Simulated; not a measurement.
Isoelectronic series with 54 electrons, all held in the configuration [Kr] 4d10 4f8, which need not be the ground one along the series. Method: non-relativistic Kohn-Sham, r2SCAN, spin-polarised, spherical densities, point nucleus; open shells are filled with parallel spins first (spin-orbit coupling, left out, can overturn this in heavy ions); meta-GGA in the generalised Kohn-Sham scheme; computed with a radial shooting solver on a logarithmic mesh with Libxc functionals. Total energies (hartree) and orbital eigenvalues (hartree) (* marks an orbital that is empty in some or all of the ions):

ion    E (hartree)     5s up*    4f down      4f up    4d down      4d up
Ra34+  -22501.6663  -38.81586  -50.30902  -50.93372  -61.18861  -61.70501
Th36+  -23676.1264  -42.59517  -55.76380  -56.41642  -67.09296  -67.62664
U38+   -24881.1398  -46.53731  -61.47468  -62.15515  -73.25161  -73.80244
Pu40+  -26116.7016  -50.64198  -67.44101  -68.14928  -79.66408  -80.23195
Cm42+  -27382.8074  -54.90894  -73.66225  -74.39825  -86.32997  -86.91478
Cf44+  -28679.4533  -59.33796  -80.13791  -80.90160  -93.24893  -93.85061
Fm46+  -30006.6360  -63.92887  -86.86757  -87.65891  -100.4207  -101.0391
No48+  -31364.3526  -68.68148  -93.85088  -94.66982  -107.8449  -108.4801
Rf50+  -32752.6002  -73.59566  -101.0875  -101.9340  -115.5215  -116.1733
Sg52+  -34171.3766  -78.67128  -108.5772  -109.4512  -123.4501  -124.1186
Hs54+  -35620.6796  -83.90822  -116.3197  -117.2212  -131.6306  -132.3157
Ds56+  -37100.5073  -89.30638  -124.3147  -125.2437  -140.0630  -140.7646
Cn58+  -38610.8578  -94.86567  -132.5621  -133.5185  -148.7469  -149.4650
Fl60+  -40151.7297  -100.5860  -141.0617  -142.0455  -157.6823  -158.4169
Lv62+  -41723.1215  -106.4673  -149.8134  -150.8246  -166.8691  -167.6201
Og64+  -43325.0319  -112.5095  -158.8169  -159.8554  -176.3072  -177.0746

Run times: 16 timed runs behind this took 0.1 to 0.13 s of wall time each (median 0.11 s), on one thread (processor not recorded).
